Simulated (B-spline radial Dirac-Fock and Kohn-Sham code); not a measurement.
ΔSCF core binding energies without Breit or QED terms, calculated with a radial B-spline solver.

A sound run for atomic americium, [Rn] 5f7 7s2: The ground state converged in 12 iterations, with total energy -30481.68451 Ha, virial ratio 1.80389 and highest orbital energy -5.20 eV. ΔSCF binding energies: K (1s) 125797.4 eV, L3 (2p3/2) 18577.8 eV, M5 (3d5/2) 3903.9 eV.

A second run, with one unsound setting: The ground state had not converged after 3 iterations, with total energy -30480.89893 Ha, virial ratio 1.80451 and highest orbital energy 7.88 eV. ΔSCF binding energies: K (1s) 125799.2 eV, L3 (2p3/2) 18579.7 eV, M5 (3d5/2) 3906.0 eV (not all states converged, so these are not final).

```
iter   energy (Ha)        error
   1   -30464.49956005  4.17e+00
   2   -30474.15825493  6.05e-01
   3   -30480.89893243  1.83e-01
```

Problem. Which fault fits the second run best?
A. overfilled shell
B. too few iterations
C. nuclear radius in wrong units
D. too few quadrature points

Solution. B. The input had maxit = 3: maxit ends the run before self-consistency.
